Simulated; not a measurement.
Spin states of OTi ([O]=[Ti]). Each multiplicity (1, 3, 5) was relaxed separately from this start (or a copy with other small noise):

```xyz
2

Ti     0.0205    -0.0506    -0.8425
O     -0.0205     0.0506     0.8425
```

Charge 0. Energies are electronic, without zero-point terms. Only these multiplicities were tried. The multiplicity alone is fixed; the spatial state is the one that the search reached.

Results with B3LYP (VWN5)/def2-TZVP (unrestricted):

| state | ΔE (kcal/mol) | <S²> | point group | bonding | Hessian |
|---|---|---|---|---|---|
| broken-symmetry M_S = 0 state | 5.8 | 1.00 | C∞v | same bonds | minimum |
| triplet | 0.0 | 2.01 | C∞v | same bonds | minimum |
| quintet | 70.8 | 6.00 | C∞v | same bonds | minimum |

- broken-symmetry M_S = 0 state: Bonds (Å): Ti1–O2 1.610.
- triplet: Distances (Å): Ti1–O2 1.613.
- quintet: Bonds (Å): Ti1–O2 1.915.

broken-symmetry M_S = 0 state: With <S²> = 1.00, this M_S = 0 solution mixes singlet and triplet and is not a pure singlet.
